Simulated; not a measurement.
Species: CH3Si, charge 0, doublet. CH3Si (SMILES [CH]=[SiH2], doublet).
B3LYP-D3(BJ)/def2-TZVP minimum from the program:
```xyz
5

C     -1.1588    -0.2310    -0.0465
Si     0.4752     0.0947     0.0191
H     -2.2080    -0.4401    -0.0887
H      1.4943    -0.9666     0.1040
H      1.0136     1.4665    -0.0033
```
Charge 0, spin multiplicity 2.

Wanted: atomisation energy (electronic, to ground-state atoms), in kcal/mol. Open shells are spin-unrestricted; no spin-orbit coupling. CBS(X,Y): correlation extrapolated as X^-3, Hartree-Fock from the larger set. A bracket is a step between two methods taken in the basis named. Functionals run without relativity, which enters their differences from the composite. Double hybrids freeze cores in their MP2 part. '+ core + X2C': CCSD(T) terms for core correlation (cc-pwCVTZ, 1s frozen past Ne) and scalar relativity (cc-pVTZ-DK). For partners of very few electrons the exact lower level stands in for a higher one. The UHF reference of CH3Si ([CH]=[SiH2], doublet) is spin-contaminated (<S^2> up to 0.40 over the pure value in the sets run).

CCSD(T)/CBS(cc-pV(T+d)Z,cc-pV(Q+d)Z) + [CCSDT(Q) - CCSD(T)]/cc-pV(T+d)Z + core + X2C gives 347.0 kcal/mol.

Question: What does PBE/def2-TZVPD give here, and how do the other levels compare?

Answer: PBE gives 349.1 kcal/mol, 2.1 kcal/mol above it. Differences of the others: r2SCAN/def2-TZVPD 3.0; PBE0/def2-TZVPD -2.9; wB97M-V/def2-TZVPD -1.2; B2PLYP/def2-TZVPD -6.2; CCSD(T)/CBS(cc-pV(T+d)Z,cc-pV(Q+d)Z) + core + X2C -1.1 kcal/mol.
